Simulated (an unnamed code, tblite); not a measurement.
Spin states of MnCl tetrapyrazinoporphyrazine (C24H8ClMnN16), formally d⁴, each relaxed with PBE-D4/def2-SVP in the unnamed code. Electronic energies in the gas phase.

The 6-31G sets use Cartesian d functions. The xTB rows come from tblite. B3LYP takes the VWN-RPA correlation. Single mean-field runs in 6-31G, def2-SVP are fitted with def2-universal-jkfit. HOMO above LUMO, or a gap near zero within one spin, warns that the state may not be the lowest or that an electron is smeared out.

Triplet geometry:

Cartesian coordinates in Å:
```
C 6.0522 -1.0774 -1.9284
C 5.4184 -1.5967 -3.0899
N 4.0876 -1.6396 -3.2455
C 3.4196 -1.1356 -2.1998
C 4.0491 -0.6197 -1.0468
N 5.3774 -0.5817 -0.8814
C 2.9824 -0.1596 -0.1565
N 3.2118 0.4282 0.9991
C 2.2360 0.8318 1.7938
N 0.8657 0.7006 1.6021
C 0.2173 1.2907 2.6813
N -1.0828 1.3956 2.8905
C -1.9768 0.9583 2.0291
N -1.7404 0.3807 0.7867
C -2.9717 0.1163 0.1891
N -3.2037 -0.4696 -0.9673
C -2.2398 -0.9014 -1.7607
N -0.8693 -0.8006 -1.5599
C -0.2173 -1.3763 -2.6429
N 1.0854 -1.4615 -2.8443
C 1.9765 -1.0146 -1.9839
N 1.7501 -0.4185 -0.7442
C -1.2144 -1.9010 -3.5697
N -1.0479 -2.5441 -4.7350
C -2.2032 -2.8706 -5.3258
C -3.4795 -2.5626 -4.7735
N -3.6422 -1.9230 -3.6095
C -2.4824 -1.5988 -3.0191
C -4.0427 0.5440 1.0915
N -5.3707 0.4782 0.9319
C -6.0515 0.9478 1.9870
C -5.4244 1.4564 3.1568
N -4.0942 1.5133 3.3132
C -3.4201 1.0491 2.2531
C 1.2134 1.8079 3.6140
N 1.0448 2.4345 4.7881
C 2.1997 2.7656 5.3770
C 3.4764 2.4691 4.8190
N 3.6397 1.8369 3.6510
C 2.4794 1.5177 3.0587
H 7.1546 -1.0707 -1.8644
H 6.0337 -1.9933 -3.9167
H -2.1415 -3.4029 -6.2915
H -4.3942 -2.8608 -5.3158
H -7.1538 0.9265 1.9234
H -6.0446 1.8278 3.9917
H 2.1377 3.2895 6.3473
H 4.3908 2.7689 5.3611
Mn -0.0056 0.1628 -0.0962
Cl 0.0149 2.0826 -1.0680
```

Quintet geometry (C4v within 0.1 Å):

```xyz
50

C     3.396    5.421   -0.824
C     4.318    4.557   -1.477
N     4.124    3.238   -1.609
C     2.972    2.819   -1.070
C     2.056    3.678   -0.421
N     2.248    4.995   -0.280
C     0.938    2.843    0.026
N    -0.109    3.318    0.676
C    -1.108    2.559    1.089
N    -1.263    1.192    0.932
C    -2.454    0.797    1.517
N    -2.964   -0.420    1.585
C    -2.366   -1.483    1.079
N    -1.159   -1.543    0.403
C    -0.901   -2.855    0.042
N     0.143   -3.329   -0.612
C     1.143   -2.571   -1.026
N     1.294   -1.202   -0.876
C     2.489   -0.808   -1.453
N     2.998    0.408   -1.521
C     2.403    1.471   -1.011
N     1.190    1.533   -0.345
C     3.153   -1.991   -2.005
N     4.325   -2.093   -2.645
C     4.616   -3.347   -3.014
C     3.768   -4.457   -2.745
N     2.600   -4.351   -2.098
C     2.311   -3.094   -1.737
C    -2.004   -3.694    0.517
N    -2.181   -5.017    0.403
C    -3.322   -5.444    0.960
C    -4.245   -4.580    1.613
N    -4.058   -3.259    1.731
C    -2.920   -2.836    1.165
C    -3.107    1.976    2.090
N    -4.266    2.074    2.754
C    -4.551    3.327    3.132
C    -3.703    4.437    2.863
N    -2.541    4.332    2.205
C    -2.264    3.079    1.822
H     3.618    6.500   -0.748
H     5.248    4.973   -1.903
H     5.568   -3.505   -3.551
H     4.070   -5.467   -3.075
H    -3.536   -6.526    0.901
H    -5.166   -4.999    2.054
H    -5.496    3.483    3.683
H    -3.997    5.444    3.206
Mn   -0.117    0.037   -0.215
Cl   -1.192    0.380   -2.186
```

Run but left out: HF/6-31G, PBE0-D4/def2-SVP (triplet: ⟨S²⟩ 2.31 to 6.87, where a pure state has 2.00).

Only these spin states were relaxed.

| level | quintet − triplet (kJ/mol) | lowest of these | remarks |
| --- | --- | --- | --- |
| GFN2-xTB | 83.4 | triplet | – |
| LDA (SPW92)/def2-SVP | -14.8 | quintet | gap within one spin near zero (triplet), spin-contaminated (⟨S²⟩ 2.12) (triplet) |
| BLYP-D4/def2-SVP | -28.7 | quintet | – |
| r2SCAN-D4/def2-SVP | -70.8 | quintet | spin-contaminated (⟨S²⟩ 2.26) (triplet) |

**Question.** Estimate the rows for GFN1-xTB, PBE-D4/def2-SVP, B3LYP-D4/6-31G, B3LYP-D4/def2-SVP.

**Answer.** 
| level | quintet − triplet (kJ/mol) | lowest of these | remarks |
| --- | --- | --- | --- |
| GFN1-xTB | 100.8 | triplet | – |
| PBE-D4/def2-SVP | -35.8 | quintet | – |
| B3LYP-D4/6-31G | -75.0 | quintet | spin-contaminated (⟨S²⟩ 2.26) (triplet) |
| B3LYP-D4/def2-SVP | -59.3 | quintet | spin-contaminated (⟨S²⟩ 2.20) (triplet) |

The xTB methods have no term that favours high spin, so they put low spin too low.

**Question.** How do the metal–ligand distances follow the spin state?

**Answer.** 
```tsv
state	donor atoms	mean metal–ligand distance (Å)	range (Å)	Mulliken spin on the metal (PBE0)
triplet	5	2.001	1.95–2.15	2.07
quintet	5	2.047	1.99–2.27	3.91
```

⟨S²⟩ at PBE0-D4/def2-SVP: triplet 2.31 (pure 2.00), quintet 6.05 (pure 6.00).

Timing (inputs of 50 atoms, on AMD EPYC 7R13): BLYP-D4/def2-SVP single point in the unnamed code (2 runs), 10 to 13 s each on one NVIDIA H100 GPU, with 2 threads; B3LYP-D4/6-31G single point in the unnamed code (2 runs), 12 to 16 s each on one NVIDIA H100 GPU, with 2 threads; B3LYP-D4/def2-SVP single point in the unnamed code (2 runs), 14 to 16 s each on one NVIDIA H100 GPU, with 2 threads; r2SCAN-D4/def2-SVP single point in the unnamed code (2 runs), 17 to 18 s each on one NVIDIA H100 GPU, with 2 threads; PBE-D4/def2-SVP relaxation in the unnamed code (2 runs), 45 s to 2.3 min each on one NVIDIA H100 GPU, with 2 threads. The times give a sense of scale, and aren't a controlled comparison. The hosts and some GPUs were shared, so the times are rough. The unnamed code was a development build.
